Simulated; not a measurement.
## Reading a saddle point

A first-order saddle point of CH$_{8}$Ge, singlet, PBE0-D4/def2-TZVP, with one imaginary mode of 1872i cm⁻¹:

Ge1  (-0.715, 0.405, -0.728)
H2  (0.791, 1.488, -0.462)
H3  (-0.279, 0.322, -2.200)
H4  (-1.547, 1.600, -0.241)
H5  (-1.642, -0.856, -0.506)
H6  (0.769, 0.520, 0.158)
C7  (0.579, -0.679, 0.820)
H8  (0.679, -1.617, 0.275)
H9  (-0.179, -0.752, 1.600)
H10  (1.544, -0.430, 1.283)
(Å)

Program: an electronic-structure code. Basis: def2-TZVPP and def2-QZVPP. Cores are frozen in the correlated methods. Filled d shells of the heavier atoms are correlated. The def2 sets are not built for correlating such inner shells, so the correlated values are less sure here. Extrapolation: Hartree–Fock as exp(−7.88 √X), correlation as X^−2.97.

Question: Which contacts change along the imaginary mode, and what lies on either side? (Judge from chemistry; the calculation decides.)

Answer: The calculation gives: The step is GeH₄ + CH₄ → CH₆Ge ([CH3][GeH3]) + H₂, with the molecules in contact on both sides. Shortening one way: Ge1–C7, H2–H6; lengthening the same way: Ge1–H2, H6–C7.
| pair | one side (Å) | saddle (Å) | other side (Å) |
| --- | --- | --- | --- |
| Ge1–C7 | 4.16 | 2.29 | 1.95 |
| H2–H6 | 2.98 | 1.15 | 0.75 |
| Ge1–H2 | 1.53 | 1.87 | 3.43 |
| H6–C7 | 1.09 | 1.38 | 3.83 |

Question: Which side is lower, and how far does the saddle lie above each? (To be estimated.)

Answer: By the calculation: The side with Ge1–H2, H6–C7 short is lower by 0.397 eV; the saddle lies 3.979 eV above it and 3.582 eV above the other (CCSD(T) at an estimated basis limit (MP2 extrapolated from triple and quadruple zeta, plus CCSD(T) − MP2 in triple zeta); electronic energies).

The T1 diagnostic stays at or below 0.012. The start structure is not quite a true minimum (one mode of 35i cm⁻¹). The end structure is not quite a true minimum (one mode of 27i cm⁻¹).

Labels in which every atom is bracketed show which atoms are joined, not bond orders.

For scale, one of the runs: CCSD(T)/def2-TZVPP, 191 basis functions, launched by `dft run in.yaml --threads 2 --pin off --events-out ev --progress --plain --max-ram 4352MiB`. Time: 63 s of wall clock on 2 CPU threads of an Arm Neoverse V1; the host was shared. Peak host memory: 2.1 GiB.
